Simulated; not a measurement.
**Molecular dynamics of CH8AlClSi**

The input (input.yaml):

```yaml
crystal:
  periodic: [false, false, false]
  atoms:
    - { symbol: Al, position_ang: [-0.8737, -0.5476, 0.1241] }
    - { symbol: H, position_ang: [-1.5999, 1.3092, -0.0937] }
    - { symbol: C, position_ang: [0.0273, -0.9581, 1.8335] }
    - { symbol: Cl, position_ang: [-2.3251, -1.5942, -0.8057] }
    - { symbol: H, position_ang: [-0.7636, 1.0772, -0.5587] }
    - { symbol: Si, position_ang: [0.8417, 0.7895, -1.4914] }
    - { symbol: H, position_ang: [0.998, -1.4219, 1.6304] }
    - { symbol: H, position_ang: [0.2347, -0.0422, 2.3912] }
    - { symbol: H, position_ang: [-0.5246, -1.6369, 2.4932] }
    - { symbol: H, position_ang: [1.6145, 1.8994, -0.8981] }
    - { symbol: H, position_ang: [1.8918, -0.1999, -1.8086] }
    - { symbol: H, position_ang: [0.4789, 1.3254, -2.8163] }
magnetization:
  spin_polarized: true
basis:
  gaussian: { orbitals: "6-31G" }
hamiltonian:
  xc: lda
md:
  timestep: 0.5
  n_steps: 150
  ensemble: nve
  temperature: 600.0
  initial_velocities: maxwell_boltzmann
  seed: 960545
```

Launched with:

```bash
$ dft run input.yaml --threads 1 --pin off --max-ram 2048MiB --backend cpu --events-out ev --progress --plain --runs-dir out
```

It starts from a rough guess of a transition structure, not a stationary point.

Output, in part (one step line in 3, the closing report, with atoms numbered from 0):

```
md step     0: t =     0.00 fs  T =   600.0 K  F+E_penalty+E_count = -28047.91965066 eV  E_kin = 0.775560 eV  conserved = -28047.14409067 eV  (25 SCF iters)
md step     3: t =     1.50 fs  T =   562.6 K  F+E_penalty+E_count = -28047.87151557 eV  E_kin = 0.727254 eV  conserved = -28047.14426148 eV  (24 SCF iters)
md step     6: t =     3.00 fs  T =   472.1 K  F+E_penalty+E_count = -28047.75371905 eV  E_kin = 0.610231 eV  conserved = -28047.14348760 eV  (23 SCF iters)
md step     9: t =     4.50 fs  T =   402.5 K  F+E_penalty+E_count = -28047.66289603 eV  E_kin = 0.520306 eV  conserved = -28047.14259052 eV  (24 SCF iters)
md step    12: t =     6.00 fs  T =   438.3 K  F+E_penalty+E_count = -28047.70924230 eV  E_kin = 0.566558 eV  conserved = -28047.14268416 eV  (25 SCF iters)
md step    15: t =     7.50 fs  T =   572.9 K  F+E_penalty+E_count = -28047.88382535 eV  E_kin = 0.740532 eV  conserved = -28047.14329315 eV  (25 SCF iters)
md step    18: t =     9.00 fs  T =   751.3 K  F+E_penalty+E_count = -28048.11449236 eV  E_kin = 0.971113 eV  conserved = -28047.14337922 eV  (25 SCF iters)
md step    21: t =    10.50 fs  T =   951.0 K  F+E_penalty+E_count = -28048.37318694 eV  E_kin = 1.229288 eV  conserved = -28047.14389925 eV  (23 SCF iters)
md step    24: t =    12.00 fs  T =  1119.8 K  F+E_penalty+E_count = -28048.59197468 eV  E_kin = 1.447475 eV  conserved = -28047.14449964 eV  (23 SCF iters)
md step    27: t =    13.50 fs  T =  1207.2 K  F+E_penalty+E_count = -28048.70430774 eV  E_kin = 1.560423 eV  conserved = -28047.14388500 eV  (24 SCF iters)
md step    30: t =    15.00 fs  T =  1284.2 K  F+E_penalty+E_count = -28048.80276595 eV  E_kin = 1.659972 eV  conserved = -28047.14279379 eV  (23 SCF iters)
md step    33: t =    16.50 fs  T =  1427.9 K  F+E_penalty+E_count = -28048.99003417 eV  E_kin = 1.845701 eV  conserved = -28047.14433349 eV  (23 SCF iters)
md step    36: t =    18.00 fs  T =  1518.4 K  F+E_penalty+E_count = -28049.10705163 eV  E_kin = 1.962687 eV  conserved = -28047.14436508 eV  (24 SCF iters)
md step    39: t =    19.50 fs  T =  1531.3 K  F+E_penalty+E_count = -28049.12316454 eV  E_kin = 1.979367 eV  conserved = -28047.14379783 eV  (24 SCF iters)
md step    42: t =    21.00 fs  T =  1509.2 K  F+E_penalty+E_count = -28049.09483129 eV  E_kin = 1.950827 eV  conserved = -28047.14400406 eV  (24 SCF iters)
md step    45: t =    22.50 fs  T =  1452.1 K  F+E_penalty+E_count = -28049.02005976 eV  E_kin = 1.877003 eV  conserved = -28047.14305662 eV  (24 SCF iters)
md step    48: t =    24.00 fs  T =  1430.1 K  F+E_penalty+E_count = -28048.99212291 eV  E_kin = 1.848554 eV  conserved = -28047.14356896 eV  (25 SCF iters)
md step    51: t =    25.50 fs  T =  1409.5 K  F+E_penalty+E_count = -28048.96587023 eV  E_kin = 1.821964 eV  conserved = -28047.14390634 eV  (25 SCF iters)
md step    54: t =    27.00 fs  T =  1353.4 K  F+E_penalty+E_count = -28048.89294961 eV  E_kin = 1.749416 eV  conserved = -28047.14353350 eV  (25 SCF iters)
md step    57: t =    28.50 fs  T =  1286.7 K  F+E_penalty+E_count = -28048.80738002 eV  E_kin = 1.663239 eV  conserved = -28047.14414147 eV  (24 SCF iters)
md step    60: t =    30.00 fs  T =  1172.6 K  F+E_penalty+E_count = -28048.65906443 eV  E_kin = 1.515728 eV  conserved = -28047.14333617 eV  (24 SCF iters)
md step    63: t =    31.50 fs  T =  1092.6 K  F+E_penalty+E_count = -28048.55487328 eV  E_kin = 1.412286 eV  conserved = -28047.14258777 eV  (22 SCF iters)
md step    66: t =    33.00 fs  T =  1100.5 K  F+E_penalty+E_count = -28048.56651810 eV  E_kin = 1.422545 eV  conserved = -28047.14397319 eV  (24 SCF iters)
md step    69: t =    34.50 fs  T =  1088.0 K  F+E_penalty+E_count = -28048.55008446 eV  E_kin = 1.406406 eV  conserved = -28047.14367893 eV  (25 SCF iters)
md step    72: t =    36.00 fs  T =  1058.1 K  F+E_penalty+E_count = -28048.51138265 eV  E_kin = 1.367678 eV  conserved = -28047.14370483 eV  (25 SCF iters)
md step    75: t =    37.50 fs  T =  1011.3 K  F+E_penalty+E_count = -28048.45064714 eV  E_kin = 1.307145 eV  conserved = -28047.14350169 eV  (26 SCF iters)
md step    78: t =    39.00 fs  T =   987.7 K  F+E_penalty+E_count = -28048.41902195 eV  E_kin = 1.276710 eV  conserved = -28047.14231237 eV  (22 SCF iters)
md step    81: t =    40.50 fs  T =  1066.2 K  F+E_penalty+E_count = -28048.52195044 eV  E_kin = 1.378138 eV  conserved = -28047.14381237 eV  (25 SCF iters)
md step    84: t =    42.00 fs  T =  1139.5 K  F+E_penalty+E_count = -28048.61666400 eV  E_kin = 1.472922 eV  conserved = -28047.14374239 eV  (25 SCF iters)
md step    87: t =    43.50 fs  T =  1189.7 K  F+E_penalty+E_count = -28048.68152199 eV  E_kin = 1.537846 eV  conserved = -28047.14367633 eV  (25 SCF iters)
md step    90: t =    45.00 fs  T =  1221.5 K  F+E_penalty+E_count = -28048.72302397 eV  E_kin = 1.578925 eV  conserved = -28047.14409924 eV  (25 SCF iters)
md step    93: t =    46.50 fs  T =  1222.0 K  F+E_penalty+E_count = -28048.72241491 eV  E_kin = 1.579615 eV  conserved = -28047.14279959 eV  (24 SCF iters)
md step    96: t =    48.00 fs  T =  1287.3 K  F+E_penalty+E_count = -28048.80758707 eV  E_kin = 1.663934 eV  conserved = -28047.14365267 eV  (24 SCF iters)
md step    99: t =    49.50 fs  T =  1363.5 K  F+E_penalty+E_count = -28048.90646525 eV  E_kin = 1.762506 eV  conserved = -28047.14395931 eV  (24 SCF iters)
md step   102: t =    51.00 fs  T =  1406.6 K  F+E_penalty+E_count = -28048.96178259 eV  E_kin = 1.818149 eV  conserved = -28047.14363337 eV  (24 SCF iters)
md step   105: t =    52.50 fs  T =  1430.8 K  F+E_penalty+E_count = -28048.99372042 eV  E_kin = 1.849484 eV  conserved = -28047.14423646 eV  (25 SCF iters)
md step   108: t =    54.00 fs  T =  1396.8 K  F+E_penalty+E_count = -28048.94862057 eV  E_kin = 1.805448 eV  conserved = -28047.14317252 eV  (24 SCF iters)
md step   111: t =    55.50 fs  T =  1397.9 K  F+E_penalty+E_count = -28048.94978015 eV  E_kin = 1.806951 eV  conserved = -28047.14282947 eV  (22 SCF iters)
md step   114: t =    57.00 fs  T =  1462.8 K  F+E_penalty+E_count = -28049.03484429 eV  E_kin = 1.890874 eV  conserved = -28047.14397040 eV  (23 SCF iters)
md step   117: t =    58.50 fs  T =  1496.7 K  F+E_penalty+E_count = -28049.07832000 eV  E_kin = 1.934576 eV  conserved = -28047.14374370 eV  (24 SCF iters)
md step   120: t =    60.00 fs  T =  1502.9 K  F+E_penalty+E_count = -28049.08677724 eV  E_kin = 1.942687 eV  conserved = -28047.14409030 eV  (24 SCF iters)
md step   123: t =    61.50 fs  T =  1461.0 K  F+E_penalty+E_count = -28049.03228336 eV  E_kin = 1.888549 eV  conserved = -28047.14373424 eV  (23 SCF iters)
md step   126: t =    63.00 fs  T =  1420.0 K  F+E_penalty+E_count = -28048.97838782 eV  E_kin = 1.835512 eV  conserved = -28047.14287602 eV  (24 SCF iters)
md step   129: t =    64.50 fs  T =  1433.2 K  F+E_penalty+E_count = -28048.99683739 eV  E_kin = 1.852557 eV  conserved = -28047.14428037 eV  (24 SCF iters)
md step   132: t =    66.00 fs  T =  1399.1 K  F+E_penalty+E_count = -28048.95217350 eV  E_kin = 1.808467 eV  conserved = -28047.14370642 eV  (24 SCF iters)
md step   135: t =    67.50 fs  T =  1341.9 K  F+E_penalty+E_count = -28048.87821075 eV  E_kin = 1.734487 eV  conserved = -28047.14372392 eV  (24 SCF iters)
md step   138: t =    69.00 fs  T =  1258.4 K  F+E_penalty+E_count = -28048.77071016 eV  E_kin = 1.626595 eV  conserved = -28047.14411513 eV  (23 SCF iters)
md step   141: t =    70.50 fs  T =  1138.6 K  F+E_penalty+E_count = -28048.61431435 eV  E_kin = 1.471761 eV  conserved = -28047.14255355 eV  (24 SCF iters)
md step   144: t =    72.00 fs  T =  1097.6 K  F+E_penalty+E_count = -28048.56201450 eV  E_kin = 1.418764 eV  conserved = -28047.14325021 eV  (24 SCF iters)
md step   147: t =    73.50 fs  T =  1104.3 K  F+E_penalty+E_count = -28048.57063628 eV  E_kin = 1.427357 eV  conserved = -28047.14327923 eV  (25 SCF iters)
md step   150: t =    75.00 fs  T =  1136.5 K  F+E_penalty+E_count = -28048.61257962 eV  E_kin = 1.469012 eV  conserved = -28047.14356799 eV  (25 SCF iters)
Total energy: -28048.61263292 eV, -1030.7675022272 hartree
Atom 0 at    -0.641914    -0.758247    -0.033125 Å, force     2.144840     2.218661     0.421171 eV/Å
Atom 1 at    -5.608145     5.557218     1.231624 Å, force     0.288003     1.064434     0.403904 eV/Å
Atom 2 at    -0.158346    -0.912414     1.836618 Å, force     0.793799     0.557648    -0.443916 eV/Å
Atom 3 at    -2.318328    -1.644579    -0.762941 Å, force    -2.385090    -1.320205    -1.219517 eV/Å
Atom 4 at    -5.410281     6.287729     1.508901 Å, force    -0.288014    -1.064537    -0.403941 eV/Å
Atom 5 at     1.000797     0.698259    -1.523134 Å, force     0.140277    -0.992269     1.373804 eV/Å
Atom 6 at     0.108931    -1.940641     2.098506 Å, force    -0.056939    -0.385281     0.217865 eV/Å
Atom 7 at     0.798422    -0.373749     1.627283 Å, force     0.188855     0.014803     0.890709 eV/Å
Atom 8 at    -0.686574    -0.418876     2.680899 Å, force    -0.071386    -0.141046    -0.524476 eV/Å
Atom 9 at     1.979090     1.456282    -0.549276 Å, force    -0.532888    -0.302027    -0.449510 eV/Å
Atom 10 at     1.856340    -0.466279    -2.056123 Å, force    -0.007065     0.306200    -0.142910 eV/Å
Atom 11 at     0.628868     1.616616    -2.650652 Å, force    -0.214392     0.043619    -0.123183 eV/Å
Dipole moment:     0.292185     0.092017     0.264994 e Å
```

The run went to its last step. The conserved energy stayed within 0.15 meV per atom of its start (net change 0.044 meV per atom), so the integration is sound. The kinetic energy rose, since the run started high on the potential surface and went downhill. It ends in pieces (CH6AlClSi + H2), so much of that is their flight and rotation, not heat. A run of 0.075 ps of so small a system gives no equilibrium averages. The orbitals were unrestricted but ended closed-shell. Limits of this set-up: no polarisation functions.

The planned step would form Al1–Si6, H2–H5 and break Al1–H2, H5–Si6. These pairs go: Al1–Si6 2.71 → 2.65 Å, H2–H5 0.98 → 0.81 Å, Al1–H2 2.01 → 8.13 Å, H5–Si6 1.88 → 9.03 Å. In the last frame they stand as after the step (other bonds may differ from the relaxed reactants and products). Also parted: Al1–H5 1.77 → 8.65 Å. It ends as CH6AlClSi + H2. Pairs count as bonded within 1.25 times the sum of covalent radii (0.12 Å more for H–H).

Last frame:

```xyz
12
Properties=species:S:1:pos:R:3
Al -0.642 -0.758 -0.033
H -5.608 5.557 1.232
C -0.158 -0.912 1.837
Cl -2.318 -1.645 -0.763
H -5.410 6.288 1.509
Si 1.001 0.698 -1.523
H 0.109 -1.941 2.099
H 0.798 -0.374 1.627
H -0.687 -0.419 2.681
H 1.979 1.456 -0.549
H 1.856 -0.466 -2.056
H 0.629 1.617 -2.651
```

Run time: 8 min on 1 thread of Arm Neoverse V1 (shared host), peak memory 0.13 GiB.
